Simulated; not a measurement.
Isoelectronic series with 79 electrons, all held in the configuration [Xe] 4f14 5d10 6s1, which need not be the ground one along the series. Method: scalar-relativistic Kohn-Sham, LDA (Slater exchange, Perdew-Wang correlation), spin-unpolarised, spherical densities, finite nucleus; Fermi nuclear charge, rms radius of each element as measured or else 0.836 A^(1/3) + 0.57 fm; computed with a radial shooting solver on a logarithmic mesh with Libxc functionals. Total energies (hartree) and mean radii <r> (bohr) (* marks an orbital that is empty in some or all of the ions):

| ion | E (hartree) | 7s* | 6p* | 6s | 5d | 5p | 4f |
|---|---|---|---|---|---|---|---|
| Pb3+ | -20862.9042 | 4.382 | 2.551 | 2.085 | 1.277 | 0.9750 | 0.4538 |
| Bi4+ | -21509.4060 | 3.876 | 2.327 | 1.944 | 1.206 | 0.9454 | 0.4409 |
| Po5+ | -22168.3286 | 3.506 | 2.153 | 1.828 | 1.146 | 0.9172 | 0.4288 |
| At6+ | -22839.9765 | 3.219 | 2.012 | 1.728 | 1.093 | 0.8905 | 0.4174 |
| Rn7+ | -23523.9283 | 2.988 | 1.894 | 1.642 | 1.047 | 0.8653 | 0.4067 |
| Fr8+ | -24221.0778 | 2.795 | 1.793 | 1.566 | 1.005 | 0.8415 | 0.3967 |
| Ra9+ | -24931.1716 | 2.630 | 1.705 | 1.498 | 0.9679 | 0.8189 | 0.3871 |
| Ac10+ | -25654.6733 | 2.488 | 1.628 | 1.437 | 0.9338 | 0.7975 | 0.3781 |
| Th11+ | -26390.9397 | 2.364 | 1.559 | 1.382 | 0.9026 | 0.7772 | 0.3695 |
| Pa12+ | -27141.4250 | 2.253 | 1.496 | 1.331 | 0.8739 | 0.7580 | 0.3613 |
| U13+ | -27904.5996 | 2.154 | 1.440 | 1.284 | 0.8472 | 0.7396 | 0.3535 |

Cost: 11 timed runs behind this took 0.14 to 0.15 s of wall time each (median 0.14 s), on one thread (processor not recorded).
